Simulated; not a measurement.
Reactions of `C[CH2][Sn]([CH3])([Br])[N](C)C`.

Program: an electronic-structure code. Geometries: PBE0-D4/def2-TZVP. ΔE: electronic, gas phase. CCSD(T)/CBS is the MP2 limit (def2-TZVPP, def2-QZVPP) plus CCSD(T) − MP2 in def2-TZVPP, frozen cores. This one scheme is used for every species, atoms too. DFT in def2-TZVPP. No spin–orbit coupling; open shells (•) take unrestricted orbitals. Spin–orbit coupling would lower the free atoms: a little for C; clearly for Br; strongly for Sn. def2 core potentials past Kr. For Br, Sn outer-core shells are correlated without core-valence functions, so the limit isn't a true one: a few kJ/mol of doubt a bond, and 10 to 20 or more in all where bonds break to atoms. Scalar relativity is left out up to krypton. One conformer a species, not always the lowest.

| reaction | PBE-D4 (kcal/mol) | revPBE-D4 (kcal/mol) | CCSD(T)/CBS(def2) (kcal/mol) |
| --- | --- | --- | --- |
| `C[CH2][Sn]([CH3])([Br])[N](C)C` → `C[CH2][Sn][Br]` + `CN(C)C` | 12.9 | 11.1 | 20.4 |
| `C[CH2][Sn]([CH3])([Br])[N](C)C` → Br• + 5 C• + 14 H• + N• + Sn• | 1951.8 | 1908.6 | 1928.2 |
| `C[CH2][Sn]([CH3])([Br])[N](C)C` → `CCN(C)C` + `[CH3][Sn][Br]` | 9.6 | 7.8 | 16.9 |
| `C[CH2][Sn]([CH3])([Br])[N](C)C` + H₂O → `C[CH2][Sn]([OH])([Br])[N](C)C` + CH₄ | -12.2 | -12.1 | -10.7 |
| `C[CH2][Sn]([CH3])([Br])[N](C)C` + `CBO` → `C[CH2][Sn]([OH])([Br])[N](C)C` + `CBC` | 22.4 | 21.9 | 23.5 |

Largest T1 diagnostic: 0.012, for `CBO`.

Wall-clock times of runs on species here (3 to 22 atoms): revPBE-D4/def2-TZVPP single point (10 runs), 0.2 to 6.5 s each on 2 to 6 threads, plus one NVIDIA H100 GPU for 2 of the runs; PBE0-D4/def2-TZVP vibrational analysis (8 runs), 0.8 s to 3.3 min each on 2 to 4 threads, plus one NVIDIA H100 GPU for one of the runs. They ran on Intel Xeon 6975P-C or Intel Xeon Platinum 8488C (where recorded). Some hosts and some GPUs were shared, and the program was a development build.
